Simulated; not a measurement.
Db2+, configuration [Rn] 5f14 6d2 7s1 (the NIST ground configuration).

Method: scalar-relativistic Kohn-Sham, r2SCAN, spin-polarised, spherical densities, finite nucleus; open shells are filled with parallel spins first (spin-orbit coupling, left out, can overturn this in heavy ions); meta-GGA in the generalised Kohn-Sham scheme; Fermi nuclear charge, rms radius 5.96 fm (estimated from 0.836 A^(1/3) + 0.57 fm); computed with a radial shooting solver on a logarithmic mesh with Libxc functionals.

Energy parts (Ry):
part                        energy
total                  -78904.6390
kinetic                 99321.9454
electron-nucleus      -205593.4194
Hartree                 28572.4276
exchange-correlation    -1205.5926

Orbitals (lengths in bohr, moments of r in powers of bohr; <r^-3> diverges for s and p1/2):
| orbital | occ. | eigenvalue (Ry) | <r> | <r^4> | <r^-3> | <1/r> |
|---|---|---|---|---|---|---|
| 1s up | 1 | -11893.02 | 0.01105 | 9.321e-08 | - | 159.7 |
| 1s down | 1 | -11893.02 | 0.01105 | 9.321e-08 | - | 159.7 |
| 2s up | 1 | -2351.308 | 0.04633 | 0.00001185 | - | 37.75 |
| 2s down | 1 | -2351.303 | 0.04633 | 0.00001185 | - | 37.75 |
| 2p up | 3 | -1842.854 | 0.04520 | 0.00001277 | 85420 | 28.73 |
| 2p down | 3 | -1842.850 | 0.04520 | 0.00001277 | 85420 | 28.73 |
| 3s up | 1 | -620.3014 | 0.1202 | 0.0004174 | - | 13.68 |
| 3s down | 1 | -620.3012 | 0.1202 | 0.0004174 | - | 13.68 |
| 3p up | 3 | -482.8126 | 0.1278 | 0.0005657 | 21900 | 11.21 |
| 3p down | 3 | -482.8123 | 0.1278 | 0.0005657 | 21900 | 11.21 |
| 3d up | 5 | -387.2528 | 0.1173 | 0.0004489 | 2101 | 10.19 |
| 3d down | 5 | -387.2503 | 0.1173 | 0.0004489 | 2101 | 10.19 |
| 4s up | 1 | -171.7191 | 0.2571 | 0.007924 | - | 5.989 |
| 4s down | 1 | -171.7153 | 0.2571 | 0.007924 | - | 5.989 |
| 4p up | 3 | -126.9872 | 0.2832 | 0.01199 | 6172 | 5.047 |
| 4p down | 3 | -126.9841 | 0.2832 | 0.01199 | 6171 | 5.047 |
| 4d up | 5 | -90.39083 | 0.2925 | 0.01467 | 553.7 | 4.535 |
| 4d down | 5 | -90.38679 | 0.2925 | 0.01467 | 553.7 | 4.535 |
| 4f up | 7 | -54.66046 | 0.2806 | 0.01417 | 128.7 | 4.185 |
| 4f down | 7 | -54.65674 | 0.2806 | 0.01417 | 128.7 | 4.185 |
| 5s up | 1 | -42.21160 | 0.5173 | 0.1243 | - | 2.786 |
| 5s down | 1 | -42.20213 | 0.5173 | 0.1244 | - | 2.786 |
| 5p up | 3 | -27.74876 | 0.5904 | 0.2164 | 1638 | 2.337 |
| 5p down | 3 | -27.74159 | 0.5905 | 0.2165 | 1638 | 2.337 |
| 5d up | 5 | -14.86866 | 0.6751 | 0.3988 | 126.5 | 1.979 |
| 5d down | 5 | -14.86219 | 0.6751 | 0.3981 | 126.5 | 1.979 |
| 5f up | 7 | -3.05899 | 0.8989 | 1.798 | 18.03 | 1.465 |
| 5f down | 7 | -3.03530 | 0.8912 | 1.677 | 18.21 | 1.474 |
| 6s up | 1 | -7.57984 | 1.116 | 2.781 | - | 1.203 |
| 6s down | 1 | -7.54575 | 1.110 | 2.700 | - | 1.209 |
| 6p up | 3 | -4.10578 | 1.414 | 7.572 | 263.4 | 0.9175 |
| 6p down | 3 | -4.01084 | 1.390 | 6.938 | 274.2 | 0.9330 |
| 6d up | 2 | -1.43977 | 2.151 | 46.52 | 9.751 | 0.5878 |
| 6d down | 0 | -1.22838 | 2.116 | 46.24 | 10.72 | 0.6044 |
| 7s up | 1 | -1.60173 | 2.723 | 97.23 | - | 0.4640 |
| 7s down | 0 | -1.32140 | 2.799 | 114.0 | - | 0.4528 |

The highest occupied level is 6d up at -19.589 eV. The electron density at the nucleus is 2.136e+07 e/bohr^3 (large components only). Summed over all electrons, <r^2> = 59.67 bohr^2, which gives a Langevin (diamagnetic) susceptibility term of -47.3 x 10^-6 cm^3/mol.

The calculation behind this needed 0.46 s (wall time) on one thread (processor not recorded).
